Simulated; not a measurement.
Calculated with an electronic-structure code (gas phase, PBE0-D4/def2-TZVP geometries, no zero-point term in ΔE). CCSD(T)/CBS is the MP2 limit (def2-TZVPP, def2-QZVPP) plus CCSD(T) − MP2 in def2-TZVPP, frozen cores. This one scheme is used for every species. DFT in def2-TZVPP. One conformer a species, not always the lowest.

Reaction (formal exchange of groups at the Al–C bond): `C[SiH2][AlH][CH2]O` + CH₄ → `[CH3][AlH][SiH2]C` + CH₃OH

Problem. Is it downhill or uphill in electronic energy at CCSD(T)/CBS, and by how much? (Estimate.)

Solution. Computed: Downhill: ΔE = -9.5 kJ/mol.

Problem. What do these levels give: PBE-D4, r2SCAN-D4, PBE0-D4, ωB97X-V, ωB97M-V, B2PLYP, PBE, r2SCAN, HF/def2-TZVPP, MP2/def2-TZVPP, HF/CBS(def2), CCSD/CBS(def2)? (Estimate.)

Solution. The calculation gave: PBE-D4 -6.7, r2SCAN-D4 -9.1, PBE0-D4 -9.2, ωB97X-V -8.2, ωB97M-V -7.8, B2PLYP -9.5, PBE -8.8, r2SCAN -9.8, HF/def2-TZVPP -14.8, MP2/def2-TZVPP -10.3, HF/CBS(def2) -15.3, CCSD/CBS(def2) -10.4 kJ/mol.

Largest T1 diagnostic among the species: 0.011.

The D4 term adds +3.3 kJ/mol with B3LYP and +2.0 kJ/mol with PBE0; it sums over pairs of atoms, weighted by their polarisabilities, and B3LYP, whose exchange is more repulsive, gets the larger term. In def2-TZVPP, CCSD(T) changes the Hartree–Fock value by +4.8 kJ/mol (the triples alone add +0.9 kJ/mol) and MP2 changes it by +4.5 kJ/mol.

B3LYP here is the variant with VWN-RPA as its local correlation; programs differ in this.

Wall times of runs on species here (5 to 14 atoms): PBE-D4/def2-TZVPP single point (4 runs), 0.3 to 3.4 s each; B97M-V/def2-TZVPP single point (3 runs), 1 to 9.5 s each; PBE0-D4/def2-TZVP vibrational analysis (3 runs), 1.7 s to 2.6 min each; CCSD(T)/def2-TZVPP single point (4 runs), 0.55 s to 15 min each. They ran on 2 to 4 threads of Arm Neoverse V1 (where recorded). Some hosts were shared with other jobs. The program was a development build.
